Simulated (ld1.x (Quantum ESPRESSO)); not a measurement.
LDA (PZ) RRKJ dataset for radon, fully relativistic all-electron reference.

ld1.x (Quantum ESPRESSO) 7.5 input, shortened:

```
&input
   title='Rn', zed=86., rel=2, dft='PZ', iswitch=3,
   config='[Xe] 4f14 5d10 6s2 6p6', rel_dist='average'
 /
 &inputp
   pseudotype=2, tm=.false., lloc=0,
   nlcc=.false.
 /
3
6P  2  1   6.00   0.00  2.20  2.20  0.0
5D  3  2  10.00   0.00  1.40  1.40  0.0
6S  1  0   2.00   0.00  1.30  1.30  0.0
 &test
   configts(1)='5d10 6s2 6p6'
 /
```

Open shells are filled in proportion to 2j + 1 (rel_dist='average').

Problem. Is a potential produced?

Solution. No. ld1.x (Quantum ESPRESSO) 7.5 stopped with "compute_phi: phi has nodes before r_c": the RRKJ expansion in Bessel functions gave a pseudo-wave with a node inside its radius. Before that it printed "This function has    1 nodes for 0 < r <    2.216".

Cost: the run behind this lasted 0.19 s of wall time on one thread (processor not recorded).
